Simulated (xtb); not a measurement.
FGe, charge +1, singlet, geometry from GFN2-xTB (a state made from the parent by changing its charge); GFN1-xTB with ALPB(dmso) in xtb.

Input for xtb:
```
$ xtb mol.xyz --gfn 1 --chrg 1 --alpb dmso --json

# file mol.xyz
2

F     -0.00000000    -0.00000000    -1.32970099
Ge     0.00000000     0.00000000     0.37397840
```

It wrote (shortened):

```
   ID    Z sym.   atoms
    1    9 F      1
    2   32 Ge     2

           -------------------------------------------------
          |                Calculation Setup                |
           -------------------------------------------------

           -------------------------------------------------
          |                 G F N 1 - x T B                 |
           -------------------------------------------------

      * Solvation model:               ALPB
        Solvent                        dmso
        Parameter file                 internal GFN1-xTB/ALPB
        Dielectric constant                4.6680E+01
        Reference state                gsolv [1 M gas/solution]
        Free energy shift                  7.6243E-03 Eh       4.7843E+00 kcal/mol
        Temperature                        2.9815E+02 K
        Density                            1.1000E+00 kg/L
        Solvent mass                       7.8130E+01 g/mol
        Interaction kernel             P16
        Born radius scaling (c1)           1.7672E+00
        Born radii integrator          GBOBC
        Born offset                        0.0000E+00 a0       0.0000E+00 AA
        H-bond correction              true
        Ion screening                  false
        Surface tension                    1.0000E-05 Eh       1.5569E+01 dyn/cm
        Grid points                               230 per atom

          ...................................................
          :                      SETUP                      :
          :.................................................:
          :  # basis functions                  14          :
          :  # atomic orbitals                  13          :
          :  # shells                            5          :
          :  # electrons                        10          :
          :  # halogen bonds                     0          :
          :  max. iterations                   250          :
          :  Hamiltonian                  GFN1-xTB          :
          :  restarted?                      false          :
          :  GBSA solvation                   true          :
          :  PC potential                    false          :
          :  electronic temp.          300.0000000     K    :
          :  accuracy                    1.0000000          :
          :  -> integral cutoff          0.2500000E+02      :
          :  -> integral neglect         0.1000000E-07      :
          :  -> SCF convergence          0.1000000E-05 Eh   :
          :  -> wf. convergence          0.2000000E-04 e    :
          :  Broyden damping             0.4000000          :
          :  net charge                          1          :
          :  unpaired electrons                  0          :
          ...................................................

 iter      E             dE          RMSdq      gap      omega  full diag
   1     -6.1581102 -0.615811E+01  0.971E+00    2.77       0.0  T
   2     -6.2366861 -0.785759E-01  0.816E+00    6.38       1.0  T
   3     -6.3766338 -0.139948E+00  0.263E+00    4.60       1.0  T
   4     -6.3792396 -0.260582E-02  0.664E-01    4.16       1.0  T
   5     -6.3757481  0.349151E-02  0.908E-01    4.33       1.0  T
   6     -6.3789936 -0.324549E-02  0.316E-01    4.19       1.0  T
   7     -6.3794429 -0.449311E-03  0.545E-02    4.14       1.3  T
   8     -6.3794487 -0.581894E-05  0.373E-02    4.13       1.9  T
   9     -6.3794496 -0.844067E-06  0.256E-02    4.13       2.8  T
  10     -6.3794505 -0.903718E-06  0.370E-04    4.14     191.3  T
  11     -6.3794505 -0.417512E-09  0.118E-05    4.14    5994.2  T
  12     -6.3794505 -0.241585E-12  0.174E-07    4.14  100000.0  T

   *** convergence criteria satisfied after 12 iterations ***

         :::::::::::::::::::::::::::::::::::::::::::::::::::::
         ::                     SUMMARY                     ::
         :::::::::::::::::::::::::::::::::::::::::::::::::::::
         :: total energy              -6.375026916873 Eh    ::
         :: total w/o Gsasa/hb        -6.372863358032 Eh    ::
         :: gradient norm              0.008971490308 Eh/a0 ::
         :: HOMO-LUMO gap              4.138284004724 eV    ::
         ::.................................................::
         :: SCC energy                -6.379450479032 Eh    ::
         :: -> electrostatic           0.145862776156 Eh    ::
         :: -> Gsolv                  -0.077664593700 Eh    ::
         ::    -> Gelec               -0.075501034858 Eh    ::
         ::    -> Gsasa               -0.009787837846 Eh    ::
         ::    -> Ghb                  0.000000000000 Eh    ::
         ::    -> Gshift               0.007624279005 Eh    ::
         :: repulsion energy           0.004586674711 Eh    ::
         :: dispersion energy         -0.000163112552 Eh    ::
         :: halogen bond corr.         0.000000000000 Eh    ::
         :: add. restraining           0.000000000000 Eh    ::
         :: total charge               1.000000000000 e     ::
         :::::::::::::::::::::::::::::::::::::::::::::::::::::

           -------------------------------------------------
          |                Property Printout                |
           -------------------------------------------------

    * Orbital Energies and Occupations

         #    Occupation            Energy/Eh            Energy/eV
      -------------------------------------------------------------
         1        2.0000           -0.9443646             -25.6975
         2        2.0000           -0.7471337             -20.3305
         3        2.0000           -0.6532076             -17.7747
         4        2.0000           -0.6532076             -17.7747
         5        2.0000           -0.6237029             -16.9718 (HOMO)
         6                         -0.4716237             -12.8335 (LUMO)
         7                         -0.4716237             -12.8335
         8                         -0.3744979             -10.1906
         9                         -0.3744979             -10.1906
        10                         -0.3602662              -9.8033
        11                         -0.3431097              -9.3365
        12                         -0.3431097              -9.3365
        13                         -0.1951144              -5.3093
      -------------------------------------------------------------
                  HL-Gap            0.1520791 Eh            4.1383 eV
             Fermi-level           -0.5476633 Eh          -14.9027 eV

  Mulliken/CM5 charges         n(s)   n(p)   n(d)
     1F    -0.10450 -0.11364   1.819  5.285  0.000
     2Ge    1.10450  1.11364   1.904  0.770  0.221

Wiberg/Mayer (AO) data.
largest (>0.10) Wiberg bond orders for each atom

 ---------------------------------------------------------------------------
     #   Z sym  total        # sym  WBO       # sym  WBO       # sym  WBO
 ---------------------------------------------------------------------------
     1   9 F    1.528 --     2 Ge   1.528
     2  32 Ge   1.528 --     1 F    1.528
 ---------------------------------------------------------------------------

Topologies differ in total number of bonds
Writing topology from bond orders to xtbtopo.mol

 dipole moment from electron density (au)
     X       Y       Z
   0.0000   0.0000   1.0928  total (Debye):    2.778

           -------------------------------------------------
          | TOTAL ENERGY               -6.375026916873 Eh   |
          | GRADIENT NORM               0.008971490308 Eh/α |
          | HOMO-LUMO GAP               4.138284004724 eV   |
           -------------------------------------------------

normal termination of xtb
```
